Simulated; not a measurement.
The numbers below are computed, except where a source is named.
Species: Ac. Configuration: [Rn] 6d1 7s2 (the NIST ground configuration).

Code: a radial shooting solver on a logarithmic mesh with Libxc functionals. Model: non-relativistic Kohn-Sham, r2SCAN, spin-unpolarised, spherical densities, point nucleus; meta-GGA in the generalised Kohn-Sham scheme; relativity is left out, which matters for an element this heavy.

Energy parts (hartree):
total: -23726.7226
kinetic: 23721.7667
electron-nucleus: -56296.0212
Hartree: 9260.5188
exchange-correlation: -412.9870

Orbitals (lengths in bohr, moments of r in powers of bohr; r(max) is where P^2 peaks; r(90%) holds 90 % of the orbital's charge):
| orbital | occ. | eigenvalue (hartree) | r(max) | r(90%) | <r^4> | <r> |
|---|---|---|---|---|---|---|
| 1s | 2 | -3448.797 | 0.01128 | 0.0302 | 3.753e-07 | 0.01700 |
| 2s | 2 | -594.6739 | 0.06109 | 0.109 | 0.00005908 | 0.07122 |
| 2p | 6 | -574.3568 | 0.04733 | 0.0969 | 0.00003673 | 0.06010 |
| 3s | 2 | -148.2276 | 0.1654 | 0.259 | 0.001921 | 0.1777 |
| 3p | 6 | -138.3969 | 0.1552 | 0.251 | 0.001675 | 0.1688 |
| 3d | 10 | -120.0644 | 0.1213 | 0.226 | 0.001081 | 0.1466 |
| 4s | 2 | -36.70866 | 0.3624 | 0.543 | 0.03811 | 0.3815 |
| 4p | 6 | -32.20512 | 0.3597 | 0.550 | 0.03967 | 0.3819 |
| 4d | 10 | -23.84990 | 0.3483 | 0.562 | 0.04252 | 0.3804 |
| 4f | 14 | -12.38665 | 0.2994 | 0.577 | 0.04739 | 0.3721 |
| 5s | 2 | -7.89356 | 0.7577 | 1.13 | 0.7255 | 0.8031 |
| 5p | 6 | -6.20228 | 0.7843 | 1.20 | 0.9012 | 0.8417 |
| 5d | 10 | -3.28645 | 0.8538 | 1.39 | 1.605 | 0.9514 |
| 6s | 2 | -1.23003 | 1.651 | 2.57 | 19.11 | 1.809 |
| 6p | 6 | -0.76684 | 1.815 | 2.92 | 32.23 | 2.034 |
| 6d | 1 | -0.13170 | 2.423 | 4.95 | 261.9 | 3.163 |
| 7s | 2 | -0.12437 | 4.334 | 7.15 | 1125 | 4.956 |

The highest occupied level is 7s at -3.384 eV. The electron density at the nucleus is 5.082e+05 e/bohr^3. Virial ratio -V/T = 2.00021. For comparison, the ionisation energy in NIST's Atomic Spectra Database is 5.380 eV (measured). In exact Kohn-Sham theory the highest level is minus the ionisation energy, but local and semilocal functionals leave it too shallow, through self-interaction and a potential that decays too fast; potentials with the right tail come closer.

Beside tabulated values, note that spin-unpolarised runs miss the spin-polarisation part of the exchange energy of open shells.

The run behind this needed 0.17 s on one thread (processor not recorded).
